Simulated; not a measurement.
Values are calculated unless marked as measured or tabulated.
Fl, configuration [Rn] 5f14 6d10 7s2 7p1 6f1 (a chosen configuration; the ground configuration is not known). Code: a radial shooting solver on a logarithmic mesh with Libxc functionals. Model: scalar-relativistic Kohn-Sham, TASK exchange with Perdew-Wang LDA correlation, spin-polarised, spherical densities, finite nucleus; open shells are filled with parallel spins first (spin-orbit coupling, left out, can overturn this in heavy ions); meta-GGA in the generalised Kohn-Sham scheme; Fermi nuclear charge, rms radius 6.1 fm (estimated from 0.836 A^(1/3) + 0.57 fm).

Normalised radial functions P(r) = r R(r), r in bohr:

r	6p up	7s down	6f up
0.0007769	0.0048	0.0611	0.0000
0.001131	0.0084	0.0713	0.0000
0.001648	0.0147	0.0803	0.0000
0.0024	0.0255	0.0859	0.0000
0.003496	0.0435	0.0840	0.0000
0.005091	0.0725	0.0692	0.0000
0.007475	0.1172	0.0349	0.0000
0.01089	0.1749	-0.0192	0.0000
0.01586	0.2325	-0.0823	0.0000
0.02309	0.2493	-0.1197	0.0000
0.03363	0.1584	-0.0796	0.0000
0.04899	-0.0753	0.0534	0.0001
0.07135	-0.3157	0.1647	0.0002
0.1047	-0.2146	0.0488	0.0004
0.1526	0.2822	-0.2002	0.0006
0.2222	0.3945	-0.0923	0.0004
0.3236	-0.3364	0.2838	-0.0003
0.4713	-0.5714	0.0617	-0.0009
0.6865	0.4629	-0.4373	-0.0007
0.9998	1.1526	-0.0815	0.0005
1.468	0.7398	0.6768	0.0019
2.138	0.2119	0.7838	0.0037
3.114	0.0274	0.3841	0.0068
4.535	0.0014	0.0890	0.0141
6.605	0.0000	0.0085	0.0446
9.619	0.0000	0.0002	0.1102
14.01	0.0000	0.0000	0.1903
20.57	0.0000	0.0000	0.2540
29.96	0.0000	0.0000	0.1351
43.63	0.0000	0.0000	0.0246
63.55	0.0000	0.0000	0.0017

6p up: eigenvalue -86.844 eV, 4 radial nodes at r = 0.0442, 0.125, 0.279, 0.595 bohr, <r> = 1.11 bohr, 90 % of the charge inside 1.58 bohr. 7s down: eigenvalue -22.015 eV, 6 radial nodes at r = 0.00965, 0.0430, 0.112, 0.242, 0.490, 1.04 bohr, <r> = 2.07 bohr, 90 % of the charge inside 2.96 bohr. 6f up: eigenvalue -0.233 eV, 2 radial nodes at r = 0.285, 0.874 bohr, <r> = 21.1 bohr, 90 % of the charge inside 28.7 bohr.

Empty levels of this run are not shown, since the potential may be unsettled where no density lies.

The run behind this needed 1 s of wall time on one thread (processor not recorded).
